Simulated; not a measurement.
Polarisabilities and homonuclear dispersion coefficients (atomic units). All-electron calculation, non-relativistic Kohn-Sham, LDA (Slater exchange, VWN5 correlation), spin-polarised, spherical densities, point nucleus. Program: a radial shooting solver on a logarithmic mesh with Libxc functionals. Response by self-consistent Sternheimer equations with the Hartree and adiabatic LDA kernel. "Uncoupled" leaves out the induced potential. Quadrupole and octupole values are given only where no p, d or f shell is open. The Sternheimer factor gamma scales a distant field gradient at the nucleus by 1 - gamma.

species	configuration	alpha1 (bohr^3)	alpha1, uncoupled	alpha2 (bohr^5)	alpha3 (bohr^7)	C6	C8	Sternheimer gamma	recommended alpha1
Pd	[Kr] 4d10	28.36	45.26	458.6	4965	203.2	8780	-20.8	26.14 +/- 0.1
Ag+	[Kr] 4d10	10.12	15.60	62.38	416.7	59.99	1339	-26.6	-
Cd2+	[Kr] 4d10	5.372	8.085	20.18	97.88	27.10	416.5	-24.0	-
In3+	[Kr] 4d10	3.369	5.007	9.006	34.13	14.73	174.1	-21.4	-
Sn4+	[Kr] 4d10	2.323	3.430	4.780	14.79	8.915	85.83	-19.3	-
Sb5+	[Kr] 4d10	1.703	2.506	2.829	7.356	5.797	47.08	-17.5	-
Te6+	[Kr] 4d10	1.303	1.913	1.804	4.028	3.968	27.82	-16.0	-
I7+	[Kr] 4d10	1.029	1.509	1.214	2.367	2.823	17.38	-14.7	-
Xe8+	[Kr] 4d10	0.8326	1.219	0.8521	1.468	2.071	11.33	-13.6	-

Recommended values: Schwerdtfeger and Nagle, table of static dipole polarisabilities (2023 update), measured or computed.

Beside tabulated values, note that relativity, absent from the non-relativistic runs, is large for the heavy elements.

Timing: 9 timed runs behind this took 0.86 to 0.99 s of wall time each (median 0.91 s), on one thread (processor not recorded).
